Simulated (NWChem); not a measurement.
System: C2H5AlClN; SMILES of its parts CC#N.[AlH2][Cl]

NWChem input:

```
start job
memory heap 200 mb stack 900 mb global 1100 mb
geometry units angstroms noautosym nocenter noautoz
  Al     1.061799     1.066836    -0.135320
  H      1.737376     1.064861    -1.577421
  H      1.949179     1.043737     1.186660
  Cl    -0.790086     2.147474     0.014310
  C     -0.622511    -3.246461    -0.087043
  C     -0.090720    -1.902809    -0.092221
  N      0.330279    -0.831373    -0.098755
  H     -1.720664    -3.207303    -0.046585
  H     -0.247053    -3.791913     0.790632
  H     -0.312412    -3.771902    -1.001702
end
basis spherical
  * library def2-svp
end
dft
  xc b3lyp
  iterations 150
  mulliken
end
task dft energy
esp
  recalculate
  probe 0.07
  range 0.3
  factor 1.0
  spacing 0.02
end
task esp
```

Geometry: optimised at PBE0/def2-SVP.

Atomic charges in e: unrestrained fits to the electrostatic potential beside Mulliken populations; buried atoms are poorly determined by the fit.

Atoms are numbered as in the input.

### Question
Give the results of this calculation. (B3LYP/def2-SVP.) Quantities: ESP Al1; Mulliken Al1; ESP Cl4; Mulliken Cl4; ESP C5; Mulliken C5; ESP C6; Mulliken C6; ESP N7; Mulliken N7; relative RMS misfit of the potential (%).

### Answer
```
Property                                  Value
----------------------------------------  -----
ESP Al1                                    0.63
Mulliken Al1                               0.57
ESP Cl4                                   -0.37
Mulliken Cl4                              -0.36
ESP C5                                    -0.18
Mulliken C5                                0.07
ESP C6                                     0.36
Mulliken C6                               -0.18
ESP N7                                    -0.26
Mulliken N7                                0.07
relative RMS misfit of the potential (%)     14
```
